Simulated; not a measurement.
The numbers below are computed, except where a source is named.
Exchange energies: the exact (Fock) value of the Kohn-Sham orbitals and density-functional approximations, as 100 (|E| - |E exact|)/|E exact|, negative where the magnitude is too small. Species: Ra2+ [Rn]; Br2+ [Ar] 3d10 4s2 4p3. Code: a radial shooting solver on a logarithmic mesh with Libxc functionals. Model: non-relativistic Kohn-Sham, r2SCAN, spin-polarised, spherical densities, point nucleus; meta-GGA in the generalised Kohn-Sham scheme. Every spin shell is full or empty, so the densities are truly spherical. Functionals are evaluated on that one density, not self-consistently.

| functional | Ra2+ | Br2+ |
|---|---|---|
| exact (hartree) | -401.146 | -89.0369 |
| LDA | -3.70 | -5.59 |
| B88 | +0.01 | +0.09 |
| PBEsol | -1.79 | -2.52 |
| RPBE | -0.28 | -0.12 |
| PW91 | -0.01 | +0.05 |
| AM05 | -3.52 | -5.12 |
| B86b | -0.06 | +0.10 |
| revTPSS | -0.94 | -0.77 |
| SCAN | 0.00 | +0.27 |
| Tao-Mo | -0.88 | -0.63 |
| TASK | -1.79 | -2.43 |

Of two timed runs behind this, the shorter needed 0.37 s of wall time and the longer 0.56 s, on one thread (processor not recorded).
